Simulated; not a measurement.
Reactions of `C[S][GaH][Cl]`.

Calculated with an electronic-structure code (gas phase, PBE0-D4/def2-TZVP geometries, no zero-point term in ΔE). CCSD(T)/CBS is the MP2 limit (def2-TZVPP, def2-QZVPP) plus CCSD(T) − MP2 in def2-TZVPP, frozen cores. This one scheme is used for every species. DFT in def2-TZVPP. B3LYP here is the variant with VWN-RPA as its local correlation; programs differ in this. def2 core potentials past Kr. For Br, Ga, Mg, Se, Sn outer-core shells are correlated without core-valence functions, which leaves a few kJ/mol of doubt a bond. Scalar relativity is left out up to krypton. One conformer a species, not always the lowest.

```json
{"reaction": "`C[S][GaH][Cl]` + `[CH3][Sn][F]` → `C[CH2][Sn][F]` + `[SH][GaH][Cl]`", "CCSD(T)/CBS(def2) (kJ/mol)": "0"}
{"reaction": "`C[S][GaH][Cl]` + `NCN` → `NC[NH][GaH][Cl]` + CH₃SH", "CCSD(T)/CBS(def2) (kJ/mol)": "39"}
{"reaction": "`C[S][GaH][Cl]` + H₂ → `[Cl][GaH2]` + CH₃SH", "CCSD(T)/CBS(def2) (kJ/mol)": "?"}
{"reaction": "`C[S][GaH][Cl]` + `[SiH3][SeH]` → `[SiH3][Se][GaH][Cl]` + CH₃SH", "CCSD(T)/CBS(def2) (kJ/mol)": "-18"}
{"reaction": "`C[S][GaH][Cl]` + `O[SiH2]N[SiH2]Cl` → `CN([SiH2]O)[SiH2]Cl` + `[SH][GaH][Cl]`", "CCSD(T)/CBS(def2) (kJ/mol)": "?"}
{"reaction": "`C[S][GaH][Cl]` + `BS` → `B[S][GaH][Cl]` + CH₃SH", "CCSD(T)/CBS(def2) (kJ/mol)": "?"}
{"reaction": "`C[S][GaH][Cl]` + H₂ → `C[S][GaH2]` + HCl", "CCSD(T)/CBS(def2) (kJ/mol)": "108"}
{"reaction": "`C[S][GaH][Cl]` + `[Cl][Mg][Br]` → `C[S][Ga]([Cl])[Cl]` + `[MgH][Br]`", "CCSD(T)/CBS(def2) (kJ/mol)": "87"}
{"reaction": "`C[S][GaH][Cl]` + `N=C=O` → `O=C=[N][GaH][Cl]` + CH₃SH", "CCSD(T)/CBS(def2) (kJ/mol)": "12"}
{"reaction": "`C[S][GaH][Cl]` + acetylene → `C#[C][GaH][Cl]` + CH₃SH", "CCSD(T)/CBS(def2) (kJ/mol)": "58"}
```

(1) Fill in the missing values. (Estimate.)

Largest T1 diagnostic: 0.018, for `N=C=O`.

Results:

(1) The calculation gave: `C[S][GaH][Cl]` + H₂ → `[Cl][GaH2]` + CH₃SH: +80.6 kJ/mol; `C[S][GaH][Cl]` + `O[SiH2]N[SiH2]Cl` → `CN([SiH2]O)[SiH2]Cl` + `[SH][GaH][Cl]`: +34.7 kJ/mol; `C[S][GaH][Cl]` + `BS` → `B[S][GaH][Cl]` + CH₃SH: +13.5 kJ/mol.

Wall times of runs on species here (2 to 14 atoms): PBE0-D4/def2-TZVPP single point (24 runs), 0.05 to 8.1 s each on 2 to 4 threads, plus one NVIDIA H100 GPU for one of the runs; PBE0-D4/def2-TZVP vibrational analysis (20 runs), 0.15 s to 3.1 min each on 2 to 4 threads, plus one NVIDIA H100 GPU for one of the runs. They ran on various AMD EPYC, Arm Neoverse and Intel Xeon processors (where recorded). Some hosts and some GPUs were shared with other jobs. The program was a development build.
